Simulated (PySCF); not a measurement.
Compound: HfF4(en), C₂H₈F₄HfN₂ (singlet state).
Structure used (PBE0-D3(BJ)/def2-SVP), in Å, numbered top down from 1:
```xyz
17
C2H8F4HfN2 angstrom
Hf    -1.2856   -1.3081    0.0177
F     -0.8718   -0.9113    1.8980
F     -0.9140   -0.8987   -1.8692
N      1.0982   -0.9195    0.0156
C      1.3977    0.4642   -0.3575
C      0.4402    1.4124    0.3437
N     -0.9423    1.0820   -0.0070
H      1.3995   -1.1173    0.9709
H      1.5745   -1.5774   -0.6008
H      2.4372    0.7506   -0.1229
H      1.2682    0.5476   -1.4473
H      0.5405    1.2991    1.4340
H      0.7033    2.4542    0.0923
H     -1.1576    1.3672   -0.9635
H     -1.6006    1.5550    0.6114
F     -3.1932   -0.9930    0.0293
F     -0.9227   -3.2077    0.0157
```

Level of theory: PBE0-D3(BJ)/def2-SVP geometry optimisation, gas phase, def2 core potentials past Kr in PySCF.

Task: Which atoms are bound to Hf1, and at what distances?

Result: 6 atoms: F16 1.933 Å, F17 1.934 Å, F2 1.966 Å, F3 1.966 Å, N7 2.415 Å, N4 2.415 Å. The nearest atom not counted as bound is H14, at 2.85 Å (others tie with it).

Task: List the angles at Hf1.

Result: 
```csv
angle,degrees,distance of the outer atoms (Å)
N4–Hf1–F16,161.4,4.29
N7–Hf1–F17,161.0,4.29
F2–Hf1–F3,146.7,3.77
F16–Hf1–F17,110.2,3.17
F2–Hf1–F16,99.7,2.98
F3–Hf1–F17,99.7,2.98
F2–Hf1–F17,99.2,2.97
F3–Hf1–F16,99.1,2.97
N7–Hf1–F16,88.8,3.06
N4–Hf1–F17,88.4,3.05
F2–Hf1–N7,77.3,2.76
F3–Hf1–N4,77.2,2.76
F2–Hf1–N4,76.1,2.72
F3–Hf1–N7,76.0,2.72
N4–Hf1–N7,72.6,2.86
```

Task: Describe the arrangement about Hf1 in numbers.

Result: The three widest angles are 161.4°, 161.0° and 146.7°, the others run from 72.6° to 110.2°. The Hf–F distances aren't all alike: 1.933 to 1.966 Å.

Task: What are the other bond lengths?

Result: N4–C5, C6–N7 1.464 Å; C5–C6 1.519 Å. (A selection.)

Task: Give some angles away from the centre.

Result: Hf1–N4–C5 110.7°, N4–C5–C6 110.1°.

Task: What are the rotational constants (commonest isotopes, rigid rotor)?

Result: A = 1540, B = 903.2, C = 842.4 MHz: an asymmetric top.

Point group: C2 (every atom within 0.08 Å of its image). Charge 0, singlet. Stationary, but not proved a minimum.

Hardware: one thread, Arm Neoverse N1 (aarch64), no GPU, shared host with 64 logical CPUs at a one-minute load of 60. Cost: 7.8 min of wall time, 0.79 GiB resident at most. That covers the optimisation of the geometry.
